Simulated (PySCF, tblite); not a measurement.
Q: Give a GFN2-xTB geometry of InChI=1S/C5H10O2/c1-7-5-3-2-4-6/h4H,2-3,5H2,1H3.

A: 
```xyz
17
C5H10O2 angstrom
C      2.4870    0.4592    0.5785
O      1.4025    0.1868   -0.2665
C      0.5009   -0.7530    0.2826
C     -0.6635   -0.9426   -0.6840
C     -1.4170    0.3675   -0.9012
C     -2.2479    0.7843    0.2738
O     -2.3909    0.1731    1.2951
H      2.1483    0.8542    1.5448
H      3.0866   -0.4415    0.7614
H      3.0986    1.2051    0.0747
H      1.0148   -1.7130    0.4463
H      0.1304   -0.3963    1.2542
H     -0.2718   -1.2974   -1.6376
H     -1.3388   -1.6938   -0.2729
H     -0.7024    1.1668   -1.1132
H     -2.0852    0.2950   -1.7635
H     -2.7585    1.7576    0.1177
```

Any rigid rotation of these coordinates is as good. Atoms count from 1 in this order. The 3 C–C bonds span 1.498 Å (C5–C6, drawn single) to 1.527 Å (C4–C5, drawn single), a spread of 0.029 Å. Of the pairs four or more bonds apart, O2···H15 is among the closest relative to their van der Waals radii: 2.47 Å, 91 % of the sum of Bondi's values. O2 (ether oxygen) is bent (angle 112.9°). The 3 C–O bonds span 1.199 Å (C6=O7, drawn double) to 1.413 Å (O2–C3, drawn single), a spread of 0.214 Å.

Bonds between heavy atoms (Å): C1–O2 1.402, O2–C3 1.413, C3–C4 1.525, C4–C5 1.527, C5–C6 1.498, C6=O7 1.199.

Structure optimised with GFN2-xTB, isolated species.

Point group: C1 (no symmetry element, even within 0.4 Å). Its GFN2-xTB frequencies are all real (lowest 45 cm⁻¹). One conformer, not necessarily the lowest (C1–O2–C3–C4 178°, O2–C3–C4–C5 -61°, C3–C4–C5–C6 -73°, C4–C5–C6–O7 -3°).

All values are computed, not measured.

Run time: one of the runs behind this, the PBE0/pcSseg-1 NMR shielding run (17 atoms in its input), took 39 s of wall time on one thread (processor not recorded).
